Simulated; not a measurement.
Reactions of `CC(=O)CC(=O)c1ccccc1`.

Isolated molecules relaxed with PBE0-D4/def2-TZVP; ΔE leaves out vibrations. CCSD(T)/CBS adds triple-zeta CCSD(T) − MP2 to the extrapolated MP2 energy (def2 sets, frozen cores). This one scheme is used for every species. Functionals use def2-TZVPP. B3LYP here is the variant with VWN-RPA as its local correlation; programs differ in this. For Ge, Li outer-core shells are correlated without core-valence functions, which leaves a few kJ/mol of doubt a bond. Scalar relativity is left out up to krypton. One conformer a species, not always the lowest.

```json
{"reaction": "`CC(=O)CC(=O)c1ccccc1` + `[LiH]` → `[Li][c]1ccccc1` + `CC(=O)CC=O`", "B2PLYP (kcal/mol)": "3.5", "PBE0-D4 (kcal/mol)": "7.2", "B3LYP-D4 (kcal/mol)": "7.0", "CCSD(T)/CBS(def2) (kcal/mol)": "4.5"}
{"reaction": "`CC(=O)CC(=O)c1ccccc1` + `CCC` → `CC(C)C(=O)CC(=O)c1ccccc1` + CH₄", "B2PLYP (kcal/mol)": "-2.0", "PBE0-D4 (kcal/mol)": "-2.6", "B3LYP-D4 (kcal/mol)": "-2.8", "CCSD(T)/CBS(def2) (kcal/mol)": "-3.5"}
{"reaction": "`CC(=O)CC(=O)c1ccccc1` + `FC(F)F` → `O=C(CC(=O)C(F)(F)F)c1ccccc1` + CH₄", "B2PLYP (kcal/mol)": "6.0", "PBE0-D4 (kcal/mol)": "6.4", "B3LYP-D4 (kcal/mol)": "6.0", "CCSD(T)/CBS(def2) (kcal/mol)": "5.5"}
{"reaction": "`CC(=O)CC(=O)c1ccccc1` + BH₃ → `BCC(C)=O` + `O=Cc1ccccc1`", "B2PLYP (kcal/mol)": "-8.5", "PBE0-D4 (kcal/mol)": "-8.0", "B3LYP-D4 (kcal/mol)": "-7.4", "CCSD(T)/CBS(def2) (kcal/mol)": "-7.0"}
{"reaction": "`CC(=O)CC(=O)c1ccccc1` + H₂ → `CC(=O)CC=O` + `c1ccccc1`", "B2PLYP (kcal/mol)": "-4.6", "PBE0-D4 (kcal/mol)": "-1.9", "B3LYP-D4 (kcal/mol)": "-2.0", "CCSD(T)/CBS(def2) (kcal/mol)": "-2.5"}
{"reaction": "`CC(=O)CC(=O)c1ccccc1` + `CC` → `CCC(=O)CC(C)=O` + `c1ccccc1`", "B2PLYP (kcal/mol)": "2.8", "PBE0-D4 (kcal/mol)": "3.2", "B3LYP-D4 (kcal/mol)": "3.7", "CCSD(T)/CBS(def2) (kcal/mol)": "2.5"}
{"reaction": "`CC(=O)CC(=O)c1ccccc1` + H₂ → `CC(C)=O` + `O=Cc1ccccc1`", "B2PLYP (kcal/mol)": "-11.6", "PBE0-D4 (kcal/mol)": "-8.9", "B3LYP-D4 (kcal/mol)": "-9.3", "CCSD(T)/CBS(def2) (kcal/mol)": "-8.8"}
{"reaction": "`CC(=O)CC(=O)c1ccccc1` + H–F → `O=C(F)c1ccccc1` + `CC(C)=O`", "B2PLYP (kcal/mol)": "-7.9", "PBE0-D4 (kcal/mol)": "-5.9", "B3LYP-D4 (kcal/mol)": "-6.5", "CCSD(T)/CBS(def2) (kcal/mol)": "-2.9"}
{"reaction": "`CC(=O)CC(=O)c1ccccc1` + `C[SiH2][NH][GeH3]` → `C[SiH2][N]([GeH3])c1ccccc1` + `CC(=O)CC=O`", "B2PLYP (kcal/mol)": "13.8", "PBE0-D4 (kcal/mol)": "12.2", "B3LYP-D4 (kcal/mol)": "12.2", "CCSD(T)/CBS(def2) (kcal/mol)": "12.6"}
{"reaction": "`CC(=O)CC(=O)c1ccccc1` + `CC(C)C=O` → `CC(C)C(=O)CC(=O)c1ccccc1` + `CC=O`", "B2PLYP (kcal/mol)": "0.6", "PBE0-D4 (kcal/mol)": "0.2", "B3LYP-D4 (kcal/mol)": "0.0", "CCSD(T)/CBS(def2) (kcal/mol)": "0.0"}
```

Largest T1 diagnostic: 0.015, for `CC(=O)CC=O`.

Wall times of runs on species here (2 to 28 atoms): PBE0-D4/def2-TZVPP single point (23 runs), 0.05 to 17 s each on 2 to 11 threads, plus one NVIDIA H100 GPU for 7 of the runs; B3LYP-D4/def2-TZVPP single point (23 runs), 0.1 to 16 s each on 2 to 11 threads, plus one NVIDIA H100 GPU for 7 of the runs; PBE0-D4/def2-TZVP relaxation (23 runs), 0.15 to 89 s each on 2 to 11 threads, plus one NVIDIA H100 GPU for 7 of the runs; CCSD(T)/def2-TZVPP single point (23 runs), 0.1 s to 4.4 min each on 2 to 11 threads, plus one NVIDIA H100 GPU for 7 of the runs; PBE0-D4/def2-TZVP vibrational analysis (16 runs), 0.15 s to 4 min each on 2 to 4 threads, plus one NVIDIA H100 GPU for one of the runs. They ran on various AMD EPYC, Arm Neoverse and Intel Xeon processors (where recorded). Some hosts and some GPUs were shared, so the times are rough. The program was a development build.
